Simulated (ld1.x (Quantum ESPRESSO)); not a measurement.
**Building the PAW potential for tungsten (W) (PBE, scalar-relativistic).**

ld1.x (Quantum ESPRESSO) 7.5 input, shortened:

```
&input
   title='W', zed=74., rel=1, dft='PBE', iswitch=3,
   config='[Xe] 4f13 5d5 6s2 6p0'
 /
 &inputp
   pseudotype=3, lpaw=.true., tm=.true., lloc=-2, rcloc=1.45,
   nlcc=.true., new_core_ps=.true., rcore=0.60,
   which_augfun='PSQ', rmatch_augfun_nc=.true.
 /
8
6S  1  0   2.00   0.00  2.20  2.48  0.0
6S  1  0   0.00  -0.05  2.20  2.48  0.0
6P  2  1   0.00   0.00  2.40  2.90  0.0
6P  2  1   0.00   1.90  2.40  2.90  0.0
5D  3  2   5.00   0.00  2.70  2.95  0.0
5D  3  2   0.00  -0.10  2.70  2.95  0.0
4F  4  3  13.00   0.00  1.05  1.25  0.0
4F  4  3   0.00  -0.70  1.05  1.25  0.0
 &test
   configts(1)='4f13 5d5 6s2 6p0'
 /
```

(1) Estimate the cutoffs (Ry, on a coarse ladder) from which the occupation-weighted sum of valence levels, in a spherical-Bessel basis at the reference potential, stays within 10 and 1 mRy of its value at 400 Ry.

(2) Does the potential have ghost states?

(3) Is the overlap operator S = 1 + Σ q|β⟩⟨β| positive definite (Bessel basis up to 400 Ry)?

(4) Which valence shell sets the plane-wave cutoff?

Results:

(1) 120 Ry and 200 Ry.

(2) Ghost states, extra bound levels that the all-electron valence spectrum of the same l lacks: s at -51.9 eV, d at -4.8 eV. A true bound ghost makes a file unfit for plane-wave use.

(3) Yes: its lowest eigenvalue is 0.09 (f channel).

(4) 4f: its level needs 100 Ry to come within 1 mRy, against 12 Ry for 5d.

Test run stopped at test 4 of 7 (negative rho), 3 before it not solved. Not counted: 4f14 5d4 6s2 6p0 (solver errors, printed error -5302 eV); 4f14 5d4 6s1 6p0 (solver errors, printed error -5159 eV); 4f14 5d4 6s0 6p0 (solver errors, printed error -5002 eV).

Cost: the calculation behind this took 1.8 s on one thread (processor not recorded).
